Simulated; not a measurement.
A geometry optimisation was started from the structure below. CH6F2Si2 (intended: SMILES F[SiH](F)C[SiH3]), every atom displaced at random, sigma 0.10 A.

```xyz
11

F      2.0748     0.2105    -1.3130
Si     1.3727     0.6049     0.1990
F      0.7735     2.2466     0.1260
C      0.0370    -0.5619     0.7431
Si    -1.2718    -0.2485    -0.6833
H      2.3558     0.6235     1.5958
H     -0.5977    -0.0866     1.6306
H      0.3177    -1.3873     0.8046
H     -2.4422    -1.2711    -0.3874
H     -1.9671     0.9529    -0.6829
H     -0.6526    -1.0830    -2.0325
```
Charge 0, spin multiplicity 1.

The numbers are results of PBE/def2-TZVP, restricted, not measurements.

After 8 energy evaluations the energy has fallen by 77.4 kcal/mol and the intended bonds are there. Against the start: Newly counted as bonds: Si2–H6 (1.71 → 1.49 Å). The end point (Cs): minimum.

Final geometry:
```xyz
11

F      2.1387     0.2580    -1.0299
Si     1.4069     0.6785     0.3405
F      0.9135     2.2009     0.1694
C     -0.0509    -0.4229     0.6361
Si    -1.3885    -0.4433    -0.7056
H      2.4351     0.6643     1.4142
H     -0.5164    -0.1219     1.5901
H      0.3219    -1.4520     0.7748
H     -2.4912    -1.3678    -0.2973
H     -1.9538     0.9264    -0.8928
H     -0.8151    -0.9203    -1.9994
```

Bonds are judged by distance (1.2 times the sum of covalent radii, 1.32 for bridging hydrogen, 1.5 where pieces are held stiffly; atoms across a flat four-ring of two O, N, S or halogen bridges, and doubly bridged s-block atoms, are not joined).
